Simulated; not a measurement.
Reactions of C$_{3}$H$_{8}$AlCl (`C[CH2][Al]([CH3])[Cl]`).

Computed with an electronic-structure code on PBE0-D4/def2-TZVP structures; ΔE is electronic, products minus reactants. CBS: MP2 limit from def2 TZ/QZ plus the TZ coupled-cluster correction, frozen cores. This one scheme is used for every species, atoms too. DFT in def2-TZVPP. Open shells (•) are unrestricted, without spin–orbit coupling. Spin–orbit coupling would lower the free atoms: a little for Cl. For Ga outer-core shells are correlated without core-valence functions, so the limit isn't a true one: a few kJ/mol of doubt a bond, and 10 to 20 or more in all where bonds break to atoms. Scalar relativity is left out up to krypton. Each species was taken in one conformer, which may not be the lowest.

```
                                                                                 reaction  r2SCAN-D4 (kcal/mol)  CCSD/CBS(def2) (kcal/mol)
                     `C[CH2][Al]([CH3])[Cl]` + `CBOCO` → `C[CH2][Al]([OH])[Cl]` + `CBOCC`                 -38.1                      -39.8
                             `C[CH2][Al]([CH3])[Cl]` + H₂O → `C[CH2][Al]([OH])[Cl]` + CH₄                 -35.7                      -34.7
                           `C[CH2][Al]([CH3])[Cl]` + CH₃SH → `C[S][Al]([CH3])[Cl]` + `CC`                 -30.8                      -29.9
                             `C[CH2][Al]([CH3])[Cl]` + HCl → `C[CH2][Al]([Cl])[Cl]` + CH₄                 -41.6                      -41.0
    `C[CH2][Al]([CH3])[Cl]` + `C/N=C(\C)NC` → `CC1=[N+](C)[Al-]([CH3])([Cl])[N]1C` + `CC`                 -51.3                      -50.5
                                   `C[CH2][Al]([CH3])[Cl]` + H₂ → `[CH3][AlH][Cl]` + `CC`                  -6.4                       -8.1
                                       `C[CH2][Al]([CH3])[Cl]` → `[CH3][AlH][Cl]` + `C=C`                  35.4                       32.3
                            `C[CH2][Al]([CH3])[Cl]` + H₂O → `C[CH2][Al]([CH3])[OH]` + HCl                   8.3                        8.7
`C[CH2][Al]([CH3])[Cl]` + `[SiH3][O][GaH2]` → `C[SiH2][O][GaH2]` + `[CH3][Al]([CH3])[Cl]`                 -16.6                      -15.4
                                       `C[CH2][Al]([CH3])[Cl]` → `C[CH2][Al][CH3]`• + Cl•                 122.8                      123.7
```

**Question.** Give the CCSD(T)/CBS values in the same order. (Estimate.)

**Answer.** The calculation gave: -39.5, -34.4, -30.2, -40.8, -50.5, -6.8, 32.7, 8.7, -15.5, 125.7 kcal/mol.

Largest T1 diagnostic: 0.014, for `[SiH3][O][GaH2]`.

Wall-clock times of runs on species here (2 to 21 atoms): PBE0-D4/def2-TZVPP single point (21 runs), 0.05 to 5 s each on 2 to 4 threads, plus one NVIDIA H100 GPU for one of the runs; r2SCAN-D4/def2-TZVPP single point (21 runs), 0.2 to 8 s each on 2 to 4 threads, plus one NVIDIA H100 GPU for one of the runs; PBE0-D4/def2-TZVP relaxation (21 runs), 0.15 s to 1.8 min each on 2 to 4 threads, plus one NVIDIA H100 GPU for one of the runs; PBE0-D4/def2-TZVP vibrational analysis (20 runs), 0.15 s to 5 min each on 2 to 4 threads; CCSD(T)/def2-TZVPP single point (21 runs), 0.1 s to 6.3 min each on 2 to 4 threads, plus one NVIDIA H100 GPU for one of the runs. They ran on various AMD EPYC, Arm Neoverse and Intel Xeon processors (where recorded). Some hosts and some GPUs were shared with other jobs. The program was a development build.
